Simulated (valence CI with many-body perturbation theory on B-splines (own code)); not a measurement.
Mt104+: electric-dipole lines

Calculated by relativistic CI+MBPT: three valence electrons over a frozen Dirac-Fock core [He], radial functions for each j: 11 s, 11 p, 10 d, 8 f, 5 g, 2 h, with the one-electron correlation potential Σ1 (screened to all orders), the two-electron term Σ2, the three-electron term Σ3, Breit, model QED; selected single and double excitations, second order for the rest, scaled by the run's own slope (own B-spline code, finite nucleus).

No measured spectrum was set against this ion. As an estimate, large intervals hold to a few tenths of a per cent, small ones and those within an open d or f shell to about a per cent.

Lines 201 to 250 of 542 in falling wavelength, among levels below 3292.4 Ry, chosen from the strongest by gf and those to the six lowest levels. Wavelengths and rates use the calculated energies. Electric multipoles are in the length gauge, E1 and E2 with the static RPA response of the core. Weak lines are less certain than strong ones. Lines between different terms over intervals too small for the method are left out, as are lines whose strength nearly cancels. The highest levels of a list are the least certain.

Levels are named by their leading jj configuration (3d3/2^4 stands for four electrons in 3d with j = 3/2), which in mixed levels can hold well under half, so a name can repeat and another be missing. Letters in brackets count levels of one name in rising energy.

```
λ vac (Å)                       Upper                       Lower   A (s⁻¹)  S (a.u.)
    3.330       (2p1/2^2 5f5/2) J=5/2       (2p1/2^2 4d3/2) J=3/2  2.97e+14  3.25e-02
    3.330      (2s 2p1/2 5f5/2) J=3/2  (2s 2p1/2 4d3/2) J=3/2 [b]  7.12e+13  5.19e-03
    3.327  (2s 2p1/2 5f5/2) J=5/2 [a]  (2s 2p1/2 4d3/2) J=3/2 [a]  2.92e+14  3.18e-02
    3.326          (2s^2 5f5/2) J=5/2          (2s^2 4d3/2) J=3/2  2.97e+14  3.24e-02
    3.325      (2s 2p1/2 5f5/2) J=7/2      (2s 2p1/2 4d3/2) J=5/2  2.96e+14  4.30e-02
    3.324  (2s 2p1/2 5f5/2) J=5/2 [b]      (2s 2p1/2 4d3/2) J=5/2  4.84e+13  5.27e-03
    3.312       (2p1/2^2 5d5/2) J=5/2       (2p1/2^2 4p3/2) J=3/2  1.66e+14  1.79e-02
    3.308      (2s 2p1/2 5d5/2) J=3/2      (2s 2p1/2 4p3/2) J=1/2  1.25e+14  8.93e-03
    3.308  (2s 2p1/2 5d5/2) J=5/2 [b]  (2s 2p1/2 4p3/2) J=3/2 [b]  1.40e+14  1.50e-02
    3.308      (2s 2p1/2 5d5/2) J=7/2      (2s 2p1/2 4p3/2) J=5/2  1.65e+14  2.35e-02
    3.307      (2s 2p1/2 5d5/2) J=3/2  (2s 2p1/2 4p3/2) J=3/2 [b]  3.90e+13  2.78e-03
    3.307  (2s 2p1/2 5d5/2) J=5/2 [a]  (2s 2p1/2 4p3/2) J=3/2 [a]  1.66e+14  1.78e-02
    3.306  (2s 2p1/2 5d5/2) J=5/2 [b]      (2s 2p1/2 4p3/2) J=5/2  2.55e+13  2.73e-03
    3.303          (2s^2 5d5/2) J=5/2          (2s^2 4p3/2) J=3/2  1.66e+14  1.77e-02
    2.929      (2s 2p1/2 5p1/2) J=3/2     (2s 2p1/2 4s) J=1/2 [b]  5.62e+13  2.79e-03
    2.923       (2p1/2^2 5p1/2) J=1/2          (2p1/2^2 4s) J=1/2  1.30e+14  3.21e-03
    2.917  (2s 2p1/2 5p1/2) J=1/2 [a]     (2s 2p1/2 4s) J=1/2 [a]  1.25e+14  3.07e-03
    2.916      (2s 2p1/2 5p1/2) J=3/2         (2s 2p1/2 4s) J=3/2  7.31e+13  3.58e-03
    2.911          (2s^2 5p1/2) J=1/2             (2s^2 4s) J=1/2  1.31e+14  3.19e-03
    2.908  (2s 2p1/2 5p1/2) J=1/2 [b]         (2s 2p1/2 4s) J=3/2  1.12e+14  2.73e-03
    2.575       (2p1/2^2 5d3/2) J=3/2       (2p1/2^2 4p1/2) J=1/2  6.87e+13  2.31e-03
    2.573          (2s^2 5d3/2) J=3/2          (2s^2 4p1/2) J=1/2  6.88e+13  2.31e-03
    2.572  (2s 2p1/2 5d3/2) J=3/2 [a]  (2s 2p1/2 4p1/2) J=1/2 [a]  6.62e+13  2.22e-03
    2.571      (2s 2p1/2 5d3/2) J=5/2      (2s 2p1/2 4p1/2) J=3/2  6.87e+13  3.45e-03
    1.909       (2p1/2^2 4p1/2) J=1/2       (2p1/2^2 3d3/2) J=3/2  1.94e+14  1.33e-03
    1.908  (2s 2p1/2 4p1/2) J=1/2 [a]  (2s 2p1/2 3d3/2) J=3/2 [a]  1.89e+14  1.29e-03
    1.907      (2s 2p1/2 4p1/2) J=3/2      (2s 2p1/2 3d3/2) J=5/2  1.46e+14  1.99e-03
    1.907          (2s^2 4p1/2) J=1/2          (2s^2 3d3/2) J=3/2  1.93e+14  1.32e-03
    1.903         (2s 2p1/2 4s) J=3/2  (2s 2p1/2 3p3/2) J=3/2 [b]  1.12e+14  1.52e-03
    1.901          (2p1/2^2 4s) J=1/2       (2p1/2^2 3p3/2) J=3/2  5.04e+14  3.42e-03
    1.900     (2s 2p1/2 4s) J=1/2 [a]  (2s 2p1/2 3p3/2) J=3/2 [a]  5.02e+14  3.40e-03
    1.899     (2s 2p1/2 4s) J=1/2 [b]      (2s 2p1/2 3p3/2) J=1/2  2.18e+14  1.47e-03
    1.899         (2s 2p1/2 4s) J=3/2      (2s 2p1/2 3p3/2) J=5/2  3.86e+14  5.22e-03
    1.898             (2s^2 4s) J=1/2          (2s^2 3p3/2) J=3/2  5.17e+14  3.49e-03
    1.898     (2s 2p1/2 4s) J=1/2 [b]  (2s 2p1/2 3p3/2) J=3/2 [b]  2.88e+14  1.94e-03
    1.680       (2p1/2^2 4f5/2) J=5/2       (2p1/2^2 3d5/2) J=5/2  1.08e+14  1.52e-03
    1.680  (2s 2p1/2 4f5/2) J=5/2 [b]  (2s 2p1/2 3d5/2) J=5/2 [b]  7.47e+13  1.05e-03
    1.677  (2s 2p1/2 4f5/2) J=5/2 [a]  (2s 2p1/2 3d5/2) J=5/2 [a]  1.01e+14  1.42e-03
    1.676          (2s^2 4f5/2) J=5/2          (2s^2 3d5/2) J=5/2  1.07e+14  1.49e-03
    1.676      (2s 2p1/2 4f5/2) J=7/2      (2s 2p1/2 3d5/2) J=7/2  9.95e+13  1.85e-03
    1.661  (2s 2p1/2 4f7/2) J=7/2 [a]  (2s 2p1/2 3d5/2) J=5/2 [b]  8.71e+13  1.58e-03
    1.654      (2s 2p1/2 4f7/2) J=5/2      (2s 2p1/2 3d5/2) J=3/2  1.46e+15  1.95e-02
    1.653       (2p1/2^2 4f7/2) J=7/2       (2p1/2^2 3d5/2) J=5/2  1.66e+15  2.97e-02
    1.653  (2s 2p1/2 4f7/2) J=7/2 [b]  (2s 2p1/2 3d5/2) J=5/2 [b]  1.44e+15  2.57e-02
    1.652      (2s 2p1/2 4f7/2) J=5/2  (2s 2p1/2 3d5/2) J=5/2 [b]  1.71e+14  2.28e-03
    1.650  (2s 2p1/2 4f7/2) J=7/2 [a]  (2s 2p1/2 3d5/2) J=5/2 [a]  1.57e+15  2.79e-02
    1.649          (2s^2 4f7/2) J=7/2          (2s^2 3d5/2) J=5/2  1.65e+15  2.92e-02
    1.649      (2s 2p1/2 4f7/2) J=9/2      (2s 2p1/2 3d5/2) J=7/2  1.65e+15  3.66e-02
    1.649  (2s 2p1/2 4f7/2) J=7/2 [b]      (2s 2p1/2 3d5/2) J=7/2  1.37e+14  2.43e-03
    1.642  (2s 2p1/2 4f7/2) J=7/2 [b]  (2s 2p1/2 3d5/2) J=5/2 [a]  7.88e+13  1.38e-03
```

The run behind this took 42 s (wall time) on one thread of AMD EPYC 9R45 (Zen 5). The host was shared, so the time is rough.
